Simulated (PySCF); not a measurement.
H$_{2}$F$_{2}$OSSi (SMILES O[Si](F)(F)S), singlet, at a GFN2-xTB geometry.

PySCF was given this input:
```python
from pyscf import gto, scf, dft, tdscf

mol = gto.M(
    atom='''
O     0.16584732    1.59010597    0.63166938
Si   -0.23175446    0.22009074   -0.09459221
F    -0.34741093    0.42173314   -1.67205214
F    -1.72802749   -0.20172917    0.25988051
S     1.19009983   -1.23445915    0.45210312
H    -0.34499026    2.39025985    0.52483074
H     1.90012275   -0.42106731    1.22199981
''',
    basis='6-31g',
    verbose=4,
)

mf = dft.RKS(mol)
mf.xc = 'lc_wpbe'
mf.kernel()
td = mf.TDA()
td.nstates = 5
td.kernel(x0=td.get_init_guess(mf, 13), nstates=5)
td.analyze()
```

**Question.** What is the computed total energy (LC-WPBE/6-31G, TDA (PySCF))?

**Answer.** -963.396600 Ha

**Question.** What nuclear repulsion energy does LC-WPBE/6-31G, TDA give?

**Answer.** 321.5461 Eh

**Question.** What HOMO energy does LC-WPBE/6-31G, TDA give?

**Answer.** -11.27 eV

**Question.** What excitation energies found does LC-WPBE/6-31G, TDA give?

**Answer.** 7.34, 7.63, 9.37, 9.52, 9.83 eV

**Question.** Give the dipole moment at the level LC-WPBE/6-31G, TDA.

**Answer.** 3.10 D

**Question.** Roughly what does it cost on one core?

**Answer.** about 50 core-seconds (a rough figure).
